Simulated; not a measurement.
## Ligand exchange: CHBr2Cl + AuCl → CHBrCl2 + AuBr

Gas-phase species: CHBr2Cl (chlorodibromomethane) `ClC(Br)Br`, singlet; AuCl (gold monochloride), singlet; CHBrCl2 (bromodichloromethane) `ClC(Cl)Br`, singlet; AuBr (bromogold), singlet. The partners trade Br for Cl: C–Br and Au–Cl bonds give way to C–Cl and Au–Br.

Shapes, held fixed at every level: PBE0-D4/def2-TZVP. Programs: an electronic-structure code. The zero-point and thermal change to 298 K, harmonic and unscaled (PBE0-D4/def2-TZVP), is +0.7 kJ/mol.

Estimate ΔH(298 K) of this reaction.

The highest level, CCSD(T)/def2-TZVPP, gives ΔH(298 K) = -31.1 kJ/mol; the levels span -38.4 to -30.7. The column of differences is taken from that level and isn't an error. No measured value is set beside it here. For atoms past krypton def2 sets carry core potentials with scalar relativity. Relativity is left out for Br. Outer-core shells of Au, Br are correlated, in sets that cover them unevenly. Core time is wall time times threads, on shared x86 and Arm servers, and rough.

```tsv
level	kind	ΔH(298 K) (kJ/mol)	less CCSD(T)/def2-TZVPP	core time (sum over the molecules)
PBE-D4/def2-TZVPP	GGA	-30.7	+0.4	17 s
r2SCAN-D4/def2-TZVPP	meta-GGA	-31.9	-0.8	38 s
BHLYP-D4/def2-TZVPP	global hybrid	-35.0	-3.9	24 s
PBE0-D4/def2-TZVPP	global hybrid	-33.9	-2.8	22 s
B2PLYP/def2-TZVPP	double hybrid	-32.5	-1.4	36 s
CCSD(T)/def2-SVP	coupled cluster or CI	-38.4	-7.3	–
CCSD(T)/def2-TZVPP	coupled cluster or CI	-31.1	0.0	–
```

Timing: 32 timed runs behind this (inputs of 2 to 5 atoms) took 0.65 to 47 s of wall time each (median 2.2 s), on 2 to 4 threads of AMD EPYC 7R13 or Arm Neoverse V1 (where recorded). Among them: PBE-D4/def2-TZVPP single point (4 runs), 0.65 to 1.9 s each; PBE0-D4/def2-TZVP vibrational analysis (4 runs), 8.5 to 47 s each. This isn't a like-for-like benchmark. Some hosts were shared with other jobs. The program was a development build.
